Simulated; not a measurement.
Reactions of CH$_{6}$Cl$_{2}$Si$_{2}$, SMILES `Cl[SiH2]C[SiH2]Cl`.

Program: an electronic-structure code. Geometries: PBE0-D4/def2-TZVP. ΔE: electronic, gas phase. CBS: MP2 limit from def2 TZ/QZ plus the TZ coupled-cluster correction, frozen cores. This one scheme is used for every species, atoms too. Functionals use def2-TZVPP. Open shells (•) are unrestricted, without spin–orbit coupling. Spin–orbit coupling would lower the free atoms: a little for C, Cl, Si. Elements past krypton have def2 core potentials. Bonds to Ga, I are less sure, by a few kJ/mol each and by 10 to 20 or more in all where they break to atoms, as the def2 sets lack core-valence functions. Scalar relativity is left out up to krypton. One conformer a species, not always the lowest.

```json
{"reaction": "`Cl[SiH2]C[SiH2]Cl` + `N[SiH](F)Cl` → `[SiH3]C[SiH2]Cl` + `N[Si](F)(Cl)Cl`", "CCSD(T)/CBS(def2) (kJ/mol)": "1"}
{"reaction": "`Cl[SiH2]C[SiH2]Cl` + silanol → `[SiH3]OC[SiH2]Cl` + `[SiH3]Cl`", "CCSD(T)/CBS(def2) (kJ/mol)": "125"}
{"reaction": "`Cl[SiH2]C[SiH2]Cl` + `FB[SiH2][SiH3]` → `F[SiH2]C[SiH2]Cl` + `[SiH3][SiH2]BCl`", "CCSD(T)/CBS(def2) (kJ/mol)": "0"}
{"reaction": "`Cl[SiH2]C[SiH2]Cl` → `C[SiH2][SiH](Cl)Cl`", "CCSD(T)/CBS(def2) (kJ/mol)": "11"}
{"reaction": "`Cl[SiH2]C[SiH2]Cl` + `[CH3][Ga]([F])[SH]` → `C[SiH2]C[SiH2]Cl` + `[F][Ga]([SH])[Cl]`", "CCSD(T)/CBS(def2) (kJ/mol)": "?"}
{"reaction": "`Cl[SiH2]C[SiH2]Cl` + H₂ → `C[SiH2]Cl` + `[SiH3]Cl`", "CCSD(T)/CBS(def2) (kJ/mol)": "-9"}
{"reaction": "`Cl[SiH2]C[SiH2]Cl` + HI → `Cl[SiH2]I` + `C[SiH2]Cl`", "CCSD(T)/CBS(def2) (kJ/mol)": "-77"}
{"reaction": "`Cl[SiH2]C[SiH2]Cl` + `CC(N)=O` → `CC(=O)N[SiH2]Cl` + `C[SiH2]Cl`", "CCSD(T)/CBS(def2) (kJ/mol)": "?"}
{"reaction": "`Cl[SiH2]C[SiH2]Cl` → C• + 2 Cl• + 6 H• + 2 Si•", "CCSD(T)/CBS(def2) (kJ/mol)": "3661"}
{"reaction": "`Cl[SiH2]C[SiH2]Cl` + `BCBN` → `BC[SiH2]Cl` + `NBC[SiH2]Cl`", "CCSD(T)/CBS(def2) (kJ/mol)": "?"}
```

Fill in the missing values. (Estimate.)

The calculation gave: `Cl[SiH2]C[SiH2]Cl` + `[CH3][Ga]([F])[SH]` → `C[SiH2]C[SiH2]Cl` + `[F][Ga]([SH])[Cl]`: -7.0 kJ/mol; `Cl[SiH2]C[SiH2]Cl` + `CC(N)=O` → `CC(=O)N[SiH2]Cl` + `C[SiH2]Cl`: -57.4 kJ/mol; `Cl[SiH2]C[SiH2]Cl` + `BCBN` → `BC[SiH2]Cl` + `NBC[SiH2]Cl`: -8.1 kJ/mol.

Largest T1 diagnostic: 0.015, for `FB[SiH2][SiH3]`.

Wall times of runs on species here (2 to 14 atoms): PBE0-D4/def2-TZVPP single point (23 runs), 0.05 to 13 s each on 2 to 4 threads, plus one NVIDIA H100 GPU for 2 of the runs; PBE0-D4/def2-TZVP relaxation (23 runs), 0.15 s to 2.7 min each on 2 to 4 threads, plus one NVIDIA H100 GPU for 3 of the runs; CCSD(T)/def2-TZVPP single point (23 runs), 0.1 s to 7.3 min each on 2 to 4 threads, plus one NVIDIA H100 GPU for 4 of the runs; PBE0-D4/def2-TZVP vibrational analysis (19 runs), 0.15 s to 3.5 min each on 2 to 4 threads, plus one NVIDIA H100 GPU for one of the runs. They ran on various AMD EPYC and Arm Neoverse processors (where recorded). Some hosts and some GPUs were shared, and the program was a development build.
